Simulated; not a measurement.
The numbers below are computed, except where a source is named.
Question: Numerical settings for neutral actinium, [Rn] 6d1 7s2. Level of theory: Dirac Kohn-Sham, BLYP, spin-unpolarised, spherical densities, finite nucleus; open shells fill j = l - 1/2 first; Fermi nuclear charge, rms radius 5.6697 fm (a radial shooting solver on a logarithmic mesh with Libxc functionals). The defaults (mesh step 0.008 in ln r, mesh end at 40 bohr or more with all orbitals vanishing there, Anderson mixing 0.5 over 9 steps, residual threshold near 1e-9 with the energy settled to 1e-9 hartree or 1e-11 of itself, here a cap of 50 iterations) give E = -25774.703 hartree and 6d3/2 at -2.228 eV in 14 iterations. Run on one thread of a shared host, so times are rough (Arm Neoverse N1): 0.25 s of CPU time, 0.25 s wall, 14 iterations on 2440 mesh points. One setting is changed at a time: mesh step in ln r 0.012; mesh step in ln r 0.003; mesh step in ln r 0.005; mesh end (bohr) 5; mesh end (bohr) 12; residual threshold 1e-05; residual threshold 0.1; mixing 2.5; linear mixing, mixing 0.5; linear mixing, mixing 0.8; mixing history 20; iteration cap 3. Which runs fail to converge, and which converge to a wrong energy?

Answer: Not converged within the cap: iteration cap 3. Settled on a wrong energy, with an occupied level pushed above zero by the early mesh end: mesh end (bohr) 5 (+0.495 hartree). Apart from these: no run marked as converged misses the energy by more than 1 mhartree.
